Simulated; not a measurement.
All-electron atom: Np10+ in [Xe] 4f14 5d10 6s1 6p4 (not the ground configuration).

Calculated with a radial shooting solver on a logarithmic mesh with Libxc functionals: scalar-relativistic Kohn-Sham, PBE, spin-polarised, spherical densities, finite nucleus; open shells are filled with parallel spins first (spin-orbit coupling, left out, can overturn this in heavy ions); Fermi nuclear charge, rms radius 5.7436 fm.

Energy parts (eV):
total: -781606.36
kinetic: 922220.75
electron-nucleus: -1968364.82
Hartree: 277469.26
exchange-correlation: -12931.56

Orbitals (lengths in bohr, moments of r in powers of bohr; <r^-3> diverges for s and p1/2; r(max) is where P^2 peaks):
\begin{tabular}{lrrrrr}
orbital & occ. & eigenvalue (eV) & <1/r> & r(max) & <r^-3> \\ \hline
1s up & 1 & -119179.2 & 125.0 & 0.007973 & - \\
1s down & 1 & -119179.0 & 125.0 & 0.007973 & - \\
2s up & 1 & -22505.82 & 29.47 & 0.04752 & - \\
2s down & 1 & -22505.70 & 29.47 & 0.04752 & - \\
2p up & 3 & -18667.85 & 24.49 & 0.04071 & 49730 \\
2p down & 3 & -18667.70 & 24.49 & 0.04071 & 49730 \\
3s up & 1 & -5820.797 & 10.86 & 0.1346 & - \\
3s down & 1 & -5820.655 & 10.86 & 0.1346 & - \\
3p up & 3 & -4757.547 & 9.458 & 0.1375 & 12110 \\
3p down & 3 & -4757.396 & 9.458 & 0.1376 & 12110 \\
3d up & 5 & -3847.037 & 8.764 & 0.1125 & 1333 \\
3d down & 5 & -3846.892 & 8.764 & 0.1125 & 1333 \\
4s up & 1 & -1608.524 & 4.745 & 0.2994 & - \\
4s down & 1 & -1608.301 & 4.745 & 0.2994 & - \\
4p up & 3 & -1260.923 & 4.165 & 0.3204 & 3207 \\
4p down & 3 & -1260.684 & 4.166 & 0.3204 & 3207 \\
4d up & 5 & -915.3901 & 3.764 & 0.3233 & 322.6 \\
4d down & 5 & -915.1258 & 3.764 & 0.3233 & 322.7 \\
4f up & 7 & -551.3790 & 3.424 & 0.2801 & 72.53 \\
4f down & 7 & -551.1080 & 3.424 & 0.2801 & 72.56 \\
5s up & 1 & -476.9408 & 2.159 & 0.6193 & - \\
5s down & 1 & -476.3933 & 2.159 & 0.6195 & - \\
5p up & 3 & -367.5325 & 1.871 & 0.6869 & 786.5 \\
5p down & 3 & -366.9254 & 1.873 & 0.6870 & 787.8 \\
5d up & 5 & -252.3388 & 1.582 & 0.7698 & 67.20 \\
5d down & 5 & -251.3636 & 1.589 & 0.7690 & 67.83 \\
6s up & 1 & -183.1476 & 1.029 & 1.251 & - \\
6s down & 0 & -179.7140 & 1.036 & 1.244 & - \\
6p up & 3 & -149.2189 & 0.8932 & 1.423 & 202.6 \\
6p down & 1 & -145.6250 & 0.8908 & 1.421 & 201.7 \\
\end{tabular}

The highest occupied level is 6p down at -145.62 eV. The configuration is held as typed, so some empty levels lie below it. The spin density at the nucleus is 2091 e/bohr^3 (1s 1, 2s 4, 3s 3, 4s 1, 5s 2, 6s 2081). Spin moment in Bohr magnetons: 3.

The calculation behind this took 0.37 s (wall time) on one thread (processor not recorded).
